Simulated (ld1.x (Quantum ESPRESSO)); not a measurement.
## Pseudopotential generation for rhenium: ultrasoft, LDA (PZ), scalar-relativistic.

* Element: rhenium
* Generator: ld1.x (Quantum ESPRESSO) 7.5
* Type: ultrasoft
* Functional: LDA (PZ)
* Relativity: scalar-relativistic
* Frozen core: [Kr] 4d10 4f14 5s2
* Valence charge: 13
* Reference configuration: 5p6 5d5 6s2 6p0
* Partial waves: 6s (bound): rcut 2.65, rcutus 3.00 bohr; 6s channel at 0.05 Ry: rcut 2.65, rcutus 3.00 bohr; 5p (bound): rcut 2.25, rcutus 2.45 bohr; 6p (bound, empty): rcut 2.25, rcutus 2.45 bohr; 5d (bound): rcut 1.75, rcutus 2.00 bohr; 5d channel at 2.3 Ry: rcut 1.75, rcutus 2.00 bohr
* Local potential: all-electron potential smoothed inside 2.60 bohr (lloc = -1)
* Core correction: none
* Augmentation charge: PSQ, inside the norm-conserving radii

All-electron outer shells of the reference configuration (LDA (PZ), scalar-relativistic, ld1.x):

| shell | level (eV) | outermost node (bohr) | outermost maximum (bohr) |
| --- | --- | --- | --- |
| 5s | -85.51 | 0.52 | 0.93 |
| 5p | -47.21 | 0.56 | 1.06 |
| 4f | -42.60 | – | 0.41 |
| 6s | -6.16 | 1.24 | 2.54 |
| 5d | -5.57 | 0.62 | 1.43 |
| 6p | -1.44 | 1.48 | 3.61 |

Question: Does the generator finish with these settings?

Answer: Yes, a potential is produced and its reference levels are reproduced.

Question: Estimate the cutoffs (Ry, on a coarse ladder) from which the occupation-weighted sum of valence levels, in a spherical-Bessel basis at the reference potential, stays within 10 and 1 mRy of its value at 400 Ry.

Answer: 25 Ry and 40 Ry.

Question: What does a ghost test show?

Answer: No extra level below or beside the all-electron valence levels (s, p, d, f tested).

Question: Is the overlap operator S = 1 + Σ q|β⟩⟨β| positive definite (Bessel basis up to 400 Ry)?

Answer: Yes: its lowest eigenvalue is 0.31 (s channel).

Question: Which valence shell sets the plane-wave cutoff?

Answer: 5d: its level needs 30 Ry to come within 1 mRy, against 15 Ry for 5p.

Question: Tests: 5p6 5d5 6s1 6p0; 5p6 5d5 6s0 6p0; 5p6 5d4 6s0 6p0; 5p6 5d4 6s2 6p1; 5p6 5d5.5 6s1.5 6p0; 5p5 5d5 6s2 6p0; 5p6 5d6 6s0 6p0. Which has the largest error in its energy relative to the reference configuration, and how large is it?

Answer: 5p5 5d5 6s2 6p0, with -413 meV (all-electron minus pseudo) on +53.15 eV.

The calculation behind this took 2.6 s of wall time on one thread (processor not recorded).
